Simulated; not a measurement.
Ac IV, configuration [Xe] 4f14 5d10 6s1.5 6p6 7p0.5 (fractional occupations, a model configuration).

Method: scalar-relativistic Kohn-Sham, LDA (Slater exchange, Perdew-Wang correlation), spin-polarised, spherical densities, finite nucleus; open shells are filled with parallel spins first (spin-orbit coupling, left out, can overturn this in heavy ions); Fermi nuclear charge, rms radius 5.6697 fm; computed with a radial shooting solver on a logarithmic mesh with Libxc functionals.

Energy parts (hartree):
part                       energy
total                 -25676.2867
kinetic                29763.9811
electron-nucleus      -64560.7723
Hartree                 9551.3951
exchange-correlation    -430.8905

Orbitals (lengths in bohr, moments of r in powers of bohr; r(max) is where P^2 peaks; r(90%) holds 90 % of the orbital's charge):
| orbital | occ. | eigenvalue (hartree) | r(90%) | r(max) | <1/r> |
|---|---|---|---|---|---|
| 1s up | 1 | -3929.813 | 0.0265 | 0.008625 | 115.6 |
| 1s down | 1 | -3929.812 | 0.0265 | 0.008625 | 115.6 |
| 2s up | 1 | -726.4052 | 0.0940 | 0.05084 | 27.23 |
| 2s down | 1 | -726.4044 | 0.0940 | 0.05084 | 27.23 |
| 2p up | 3 | -610.8110 | 0.0910 | 0.04304 | 23.15 |
| 2p down | 3 | -610.8102 | 0.0910 | 0.04304 | 23.15 |
| 3s up | 1 | -181.8630 | 0.228 | 0.1436 | 10.06 |
| 3s down | 1 | -181.8622 | 0.228 | 0.1437 | 10.06 |
| 3p up | 3 | -149.4742 | 0.238 | 0.1455 | 8.905 |
| 3p down | 3 | -149.4734 | 0.238 | 0.1455 | 8.905 |
| 3d up | 5 | -119.7847 | 0.223 | 0.1187 | 8.295 |
| 3d down | 5 | -119.7838 | 0.223 | 0.1187 | 8.295 |
| 4s up | 1 | -45.87332 | 0.484 | 0.3205 | 4.380 |
| 4s down | 1 | -45.87205 | 0.484 | 0.3205 | 4.380 |
| 4p up | 3 | -35.27102 | 0.524 | 0.3410 | 3.883 |
| 4p down | 3 | -35.26963 | 0.524 | 0.3410 | 3.883 |
| 4d up | 5 | -24.07685 | 0.559 | 0.3447 | 3.506 |
| 4d down | 5 | -24.07534 | 0.559 | 0.3447 | 3.506 |
| 4f up | 7 | -12.02479 | 0.590 | 0.3016 | 3.154 |
| 4f down | 7 | -12.02323 | 0.590 | 0.3016 | 3.154 |
| 5s up | 1 | -10.60240 | 1.01 | 0.6735 | 1.947 |
| 5s down | 1 | -10.59928 | 1.01 | 0.6735 | 1.947 |
| 5p up | 3 | -7.38792 | 1.15 | 0.7480 | 1.683 |
| 5p down | 3 | -7.38393 | 1.15 | 0.7480 | 1.683 |
| 5d up | 5 | -3.89474 | 1.40 | 0.8568 | 1.375 |
| 5d down | 5 | -3.88806 | 1.40 | 0.8564 | 1.376 |
| 6s up | 1 | -2.41198 | 2.23 | 1.451 | 0.8334 |
| 6s down | 0.5 | -2.39735 | 2.23 | 1.451 | 0.8330 |
| 6p up | 3 | -1.62424 | 2.70 | 1.718 | 0.6803 |
| 6p down | 3 | -1.61113 | 2.71 | 1.720 | 0.6793 |
| 7p up | 0.5 | -0.61608 | 5.79 | 3.931 | 0.3073 |
| 7p down | 0 | -0.59732 | 5.83 | 3.924 | 0.3070 |

The highest occupied level is 7p up at -16.764 eV. Summed over all electrons, <r^2> = 59.30 bohr^2, which gives a Langevin (diamagnetic) susceptibility term of -47 x 10^-6 cm^3/mol.

The run behind this needed 0.4 s of wall time on one thread (processor not recorded).
